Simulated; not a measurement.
Results of a calculation; reference values are marked as such.
Initial-state core-level shifts of the americium ion Am+ when its valence configuration changes from [Rn] 5f7 7s1. Code: a radial shooting solver on a logarithmic mesh with Libxc functionals. Model: Dirac Kohn-Sham, PBE, spin-unpolarised, spherical densities, finite nucleus; open shells fill j = l - 1/2 first; Fermi nuclear charge, rms radius 5.9048 fm. Shifts are changes of the shell-averaged eigenvalues in eV (positive: less bound); the change of the density at the nucleus, which sets a Mossbauer isomer shift, is in e/bohr^3, on a base of 7.882e+06.

| valence | 2p | 4s | 4p | 4d | density at nucleus |
|---|---|---|---|---|---|
| 5f7.5 7s0.5 | +2.443 | +2.561 | +2.560 | +2.561 | -155.5 |
| 5f6 7s2 | -5.838 | -6.117 | -6.110 | -6.111 | +390.6 |
| 5f6 7s1 7p1 | -6.852 | -7.131 | -7.124 | -7.125 | +177.2 |
| 5f8 | +4.451 | +4.669 | +4.667 | +4.669 | -284.7 |
| 5f6.5 7s1 7p0.5 | -3.298 | -3.430 | -3.428 | -3.428 | +82.2 |
| 5f7 6d0.5 7s0.5 | +0.594 | +0.579 | +0.580 | +0.580 | -109.9 |
| 5f5 7s1 7p2 | -14.811 | -15.388 | -15.368 | -15.366 | +411.2 |
| 5f7 6d1 | +1.136 | +1.108 | +1.109 | +1.111 | -212.4 |
| 5f5 6d1 7s1 7p1 | -12.027 | -12.648 | -12.628 | -12.625 | +335.8 |

Cost: 10 timed runs behind this took 0.2 to 0.25 s of wall time each (median 0.22 s), on one thread (processor not recorded).
